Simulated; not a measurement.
Mean bond length (Å) of eight compounds of closed-shell metals: PBE-D3(BJ) beside PBE0-D3(BJ), computed with an electronic-structure code for isolated molecules in the bases named; differences from unrounded values. The eight are the first of their class met in an unordered collection, after screening for sound electronic states; none was chosen by its value. Each level has its own optimised geometry.

```
molecule                                                                                                                                    basis  PBE0-D3(BJ)
---------------------------------------------------------------------------------------------------------------------------------------  --------  -----------
Al(Cl)(OH)(OSiH3) (AlClH4O2Si), SMILES [OH][Al]([Cl])[O][SiH3]                                                                           def2-SVP        1.568
AlFGeH4O, SMILES [GeH3][Al]([OH])[F]                                                                                                     def2-SVP        1.627
Zn(Cl)(SMe) (CH3ClSZn), SMILES C[S][Zn][Cl]                                                                                              def2-SVP        1.567
Al(H)2(NMe2) (C2H8AlN), SMILES [AlH2][N](C)C                                                                                             def2-SVP        1.316
Zn(SMe)(SeH) (CH4SSeZn), SMILES C[S][Zn][SeH]                                                                                            def2-SVP        1.581
AlBrClH2N, SMILES [NH2][Al]([Cl])[Br]                                                                                                    def2-SVP        1.623
Al(All)(F)(OH) (C3H6AlFO), SMILES C=C[CH2][Al]([OH])[F]                                                                                  def2-SVP        1.326
Al(OH)3(PH3) (AlH6O3P), SMILES P.[OH][Al]([OH])[OH] (of its parts, which are bonded in the computed structure), neutral, multiplicity 1  def2-SVP        1.482
```

Estimate the PBE-D3(BJ) values and say how PBE-D3(BJ) differs from PBE0-D3(BJ) over the set. (Estimate from the structure and the level; the computed values follow.)


```tsv
molecule	PBE-D3(BJ)	difference
Al(Cl)(OH)(OSiH3) (AlClH4O2Si), SMILES [OH][Al]([Cl])[O][SiH3]	1.582	0.014
AlFGeH4O, SMILES [GeH3][Al]([OH])[F]	1.639	0.013
Zn(Cl)(SMe) (CH3ClSZn), SMILES C[S][Zn][Cl]	1.576	0.009
Al(H)2(NMe2) (C2H8AlN), SMILES [AlH2][N](C)C	1.326	0.010
Zn(SMe)(SeH) (CH4SSeZn), SMILES C[S][Zn][SeH]	1.591	0.010
AlBrClH2N, SMILES [NH2][Al]([Cl])[Br]	1.635	0.012
Al(All)(F)(OH) (C3H6AlFO), SMILES C=C[CH2][Al]([OH])[F]	1.336	0.010
Al(OH)3(PH3) (AlH6O3P), SMILES P.[OH][Al]([OH])[OH] (of its parts, which are bonded in the computed structure), neutral, multiplicity 1	1.495	0.013
```
PBE-D3(BJ) lies below PBE0-D3(BJ) in 0 and above it in 8 of the eight; the mean signed difference is 0.011 and the largest 0.014 Å.
